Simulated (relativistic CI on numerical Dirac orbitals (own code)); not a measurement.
**Th XLVI: what numerical and physical settings do to a radial Dirac CI calculation**

Reference input:

```
atom Th  Z=90  charge=45  electrons=45
nucleus A=232  rms_radius_fm=5.7848
hamiltonian dirac-coulomb  breit=on  qed=on  c_scale=1
orbitals kli  potential=per-configuration
slater_scale 1
correlation none
mixing on
grid step=0.0125 r_max=3.2
scf mixing=0.4 start=green max_iterations=150 tolerance=2e-08 node_fill=0.05
configurations
  [Kr] 4d9
end
```

Computed lowest total energy -25144.10858 Ha, first excitation 391813.8 cm⁻¹, 10 SCF steps. Runs with settings changed; * marks those that are bad on purpose (the QED terms keep the true α when c is scaled):

```tsv
Changed	Outcome	Lowest level	ΔE (Ha)	First excitation (cm⁻¹)	SCF steps	Message
speed of light × 0.8, nuclear radius 6.3633 fm	converged	4d9 2D_5/2	-1850	618810.8	10	
node fill of the KLI weights 0.5	converged	4d9 2D_5/2	-0.0567	392833.6	10	
Breit term off, SCF mixing 0.9	converged	4d9 2D_5/2	-34.1	398679.3	8	
iteration limit 30	converged	4d9 2D_5/2	0	391813.8	10	
SCF tolerance 0.05 *	converged	4d9 2D_5/2	-0.000447	391801.7	5	
grid step 0.15 *	converged	4d9 2D_5/2	0.26	391121.4	10	orbitals of one symmetry overlap by 2.5e-04; an occupied orbital reaches the end of the grid
```
